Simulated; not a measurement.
K (SMILES [K]), doublet.

Input for the program:
Input:
```yaml
crystal:
  periodic: [false, false, false]
  atoms:
    - {symbol: K, position_ang: [0.00000000, 0.00000000, 0.00000000]}
basis:
  gaussian:
    orbitals: def2-SVPD
hamiltonian:
  xc: r2scan
magnetization: {spin_polarized: true, initial_magnetization: 1}
```

Problem. What does this run give for the <S^2>, number of basis functions, total energy?

Solution. 
| Quantity | Value |
|---|---|
| <S^2> | 0.750 |
| number of basis functions | 27 |
| total energy | -599.795581 Ha |
